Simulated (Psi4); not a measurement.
HF$_{2}$ (SMILES F.[F-]), charge -1, singlet, geometry from GFN2-xTB (a gas-phase anion, which may not be bound at this level); HF/6-31G run with Psi4.

Here is a job for Psi4.
```
memory 2 GB

molecule mol {
-1 1
  F    -0.000000   -0.000000   -1.140698
  H     0.000000    0.000000    0.000000
  F     0.000000    0.000000    1.140698
}

set basis 6-31g
set reference rhf
set scf_type disk_df

energy('scf')
print_variables()
```

**Question.** What does Psi4 print? Leave out banner, timings and long lists.

**Answer.** 
```
   => Loading Basis Set <=

    Name: 6-31G
    Role: ORBITAL
    Keyword: BASIS

         ---------------------------------------------------------
                                   SCF
               by Justin Turney, Rob Parrish, Andy Simmonett
                          and Daniel G. A. Smith
                              RHF Reference
         ---------------------------------------------------------

  ==> Geometry <==

    Molecular point group: d2h
    Full point group: D_inf_h

    Geometry (in Angstrom), charge = -1, multiplicity = 1:

       Center              X                  Y                   Z               Mass
    ------------   -----------------  -----------------  -----------------  -----------------
         F            0.000000000000     0.000000000000    -1.140698000000    18.998403162730
         H            0.000000000000     0.000000000000     0.000000000000     1.007825032230
         F            0.000000000000     0.000000000000     1.140698000000    18.998403162730

  Running in d2h symmetry.

  Rotational constants: A = ************  B =      0.34096  C =      0.34096 [cm^-1]
  Rotational constants: A = ************  B =  10221.83212  C =  10221.83212 [MHz]
  Nuclear repulsion =   27.138529938857609

  Charge       = -1
  Multiplicity = 1
  Electrons    = 20
  Nalpha       = 10
  Nbeta        = 10

  ==> Algorithm <==

  SCF Algorithm Type is DISK_DF.
  DIIS enabled.
  MOM disabled.
  Fractional occupation disabled.
  Guess Type is SAD.
  Energy threshold   = 1.00e-06
  Density threshold  = 1.00e-06
  Integral threshold = 1.00e-12

  ==> Primary Basis <==

  Basis Set: 6-31G
    Blend: 6-31G
    Number of shells: 12
    Number of basis functions: 20
    Number of Cartesian functions: 20
    Spherical Harmonics?: false
    Max angular momentum: 1

   => Loading Basis Set <=

    Name: (6-31G AUX)
    Role: JKFIT
    Keyword: DF_BASIS_SCF

  ==> Integral Setup <==

  ==> DiskDFJK: Density-Fitted J/K Matrices <==

    J tasked:                  Yes
    K tasked:                  Yes
    wK tasked:                  No
    Integrals threads:           1
    Algorithm:                Core
    Integral Cache:           NONE
    Schwarz Cutoff:          1E-12
    Fitting Condition:       1E-10

   => Auxiliary Basis Set <=

  Basis Set: (6-31G AUX)
    Blend: CC-PVDZ-JKFIT
    Number of shells: 57
    Number of basis functions: 187
    Number of Cartesian functions: 187
    Spherical Harmonics?: false
    Max angular momentum: 3

  Minimum eigenvalue in the overlap matrix is 5.1794173024E-02.
  Reciprocal condition number of the overlap matrix is 1.7836258107E-02.
    Using symmetric orthogonalization.

  ==> Pre-Iterations <==

  SCF Guess: Superposition of Atomic Densities via on-the-fly atomic UHF (no occupation information).

   -------------------------
    Irrep   Nso     Nmo
   -------------------------
     Ag         7       7
     B1g        0       0
     B2g        2       2
     B3g        2       2
     Au         0       0
     B1u        5       5
     B2u        2       2
     B3u        2       2
   -------------------------
    Total      20      20
   -------------------------

  ==> Iterations <==

                           Total Energy        Delta E     RMS |[F,P]|

   @DF-RHF iter SAD:  -198.54860279684806   -1.98549e+02   0.00000e+00
   @DF-RHF iter   1:  -199.35152954309254   -8.02927e-01   5.30215e-02 DIIS/ADIIS
   @DF-RHF iter   2:  -199.40898096254685   -5.74514e-02   2.85215e-02 DIIS/ADIIS
   @DF-RHF iter   3:  -199.42920018597081   -2.02192e-02   4.01703e-03 DIIS/ADIIS
   @DF-RHF iter   4:  -199.42964548388775   -4.45298e-04   1.50747e-04 DIIS/ADIIS
   @DF-RHF iter   5:  -199.42964646254359   -9.78656e-07   1.66470e-05 DIIS
   @DF-RHF iter   6:  -199.42964648218421   -1.96406e-08   1.96107e-06 DIIS
   @DF-RHF iter   7:  -199.42964648248102   -2.96808e-10   1.13463e-07 DIIS
  Energy and wave function converged.

  ==> Post-Iterations <==

    Orbital Energies [Eh]
    ---------------------

    Doubly Occupied:

       1Ag   -25.896982     1B1u  -25.896962     2Ag    -1.213769
       2B1u   -1.162216     3Ag    -0.422513     1B2u   -0.281587
       1B3u   -0.281587     1B3g   -0.261074     1B2g   -0.261074
       3B1u   -0.222467

    Virtual:

       4Ag     0.665758     5Ag     1.279573     2B3u    1.764353
       2B2u    1.764353     2B2g    1.881852     2B3g    1.881852
       6Ag     1.909725     4B1u    1.926160     5B1u    2.256909
       7Ag     2.931867

    Final Occupation by Irrep:
             Ag   B1g   B2g   B3g    Au   B1u   B2u   B3u
    DOCC [     3,    0,    1,    1,    0,    3,    1,    1 ]
    NA   [     3,    0,    1,    1,    0,    3,    1,    1 ]
    NB   [     3,    0,    1,    1,    0,    3,    1,    1 ]

  @DF-RHF Final Energy:  -199.42964648248102

   => Energetics <=

    Nuclear Repulsion Energy =             27.1385299388576087
    One-Electron Energy =                -341.3358901000523815
    Two-Electron Energy =                 114.7677136787137329
    Total Energy =                       -199.4296464824810187

Computation Completed

Properties will be evaluated at   0.000000,   0.000000,   0.000000 [a0]

Properties computed using the SCF density matrix

 Multipole Moments:

 ------------------------------------------------------------------------------------
     Multipole            Electronic (a.u.)      Nuclear  (a.u.)        Total (a.u.)
 ------------------------------------------------------------------------------------

 L = 1.  Multiply by 2.5417464519 to convert [e a0] to [Debye]
 Dipole X            :          0.0000000            0.0000000            0.0000000
 Dipole Y            :          0.0000000            0.0000000            0.0000000
 Dipole Z            :          0.0000000            0.0000000            0.0000000
 Magnitude           :                                                    0.0000000

 ------------------------------------------------------------------------------------

  Variable Map:
  ----------------------------------------------------------------------------
  "CURRENT ENERGY"           =>    -199.429646482481
  "CURRENT REFERENCE ENERGY" =>    -199.429646482481
  "DD SOLVATION ENERGY"      =>       0.000000000000
  "HF KINETIC ENERGY"        =>     199.653937353084
  "HF POTENTIAL ENERGY"      =>    -399.083583835565
  "HF TOTAL ENERGY"          =>    -199.429646482481
  "HF VIRIAL RATIO"          =>       1.998876601816
  "NUCLEAR REPULSION ENERGY" =>      27.138529938858
  "ONE-ELECTRON ENERGY"      =>    -341.335890100052
  "PCM POLARIZATION ENERGY"  =>       0.000000000000
  "PE ENERGY"                =>       0.000000000000
  "SCF ITERATION ENERGY"     =>    -199.429646482481
  "SCF ITERATIONS"           =>       7.000000000000
  "SCF TOTAL ENERGY"         =>    -199.429646482481
  "TWO-ELECTRON ENERGY"      =>     114.767713678714

  Array Variable Map:
  ----------------------------------------------------------------------------
  "CURRENT DIPOLE"           =>       0.000000000000 ... 0.000000000000 1 by 3
  "SCF DIPOLE"               =>       0.000000000000 ... 0.000000000000 1 by 3
  "SCF TOTAL ENERGIES"       =>    -198.548602796848 ... -199.429646482481 1 by 8
```
